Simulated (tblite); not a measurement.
Computed values, GFN2-xTB/tblite, gas phase, harmonic and unscaled. This tight-binding method is rough: wavenumbers can miss measured ones by several per cent, in bad cases by 10 to 20. Modes of hydrogen on silicon and sulfur can be 10 to 20 % off. One conformer each. Thermal functions are those of the rigid rotor and harmonic oscillator, without mixing of conformers.

Question: Order these by their ideal-gas entropy at 200 K and 1 bar, highest first (J/(mol K)).
A. `F[Si@@H]1C[C@]2(F)CC[C@H]1S2`
B. `F/C=C(/F)[C@@H]1[SiH2]C[C@@H]1S`
C. `N#CCC[SiH](N)N`
D. `CNC[Si@H](N)C#N`

Answer: B (371.9), D (360.8), C (357.4), A (337.0).

```
                         SMILES  atoms  mass (u)  symmetry number  modes under 300 cm⁻¹  ZPE (kJ/mol)  S translation (J/(mol K))  S rotation  S vibration      S     Cp
F/C=C(/F)[C@@H]1[SiH2]C[C@@H]1S     17    166.01                1                     8         295.2                      164.3       121.2         86.4  371.9  129.0
                CNC[Si@H](N)C#N     16    115.06                1                     8         323.1                      159.7       115.7         85.3  360.8  121.6
                 N#CCC[SiH](N)N     16    115.06                1                     8         323.6                      159.7       114.5         83.1  357.4  120.1
   F[Si@@H]1C[C@]2(F)CC[C@H]1S2     17    166.01                1                     6         319.7                      164.3       118.5         54.1  337.0  109.6
```

Entropies and Cp are for 200 K and 1 bar.

Timing: 4 timed runs behind this (GFN2-xTB harmonic vibrations; inputs of 16 to 17 atoms) took 0.83 to 1.3 s of wall time each, on one thread of Arm Neoverse N1. The hosts were shared, so the times are rough.
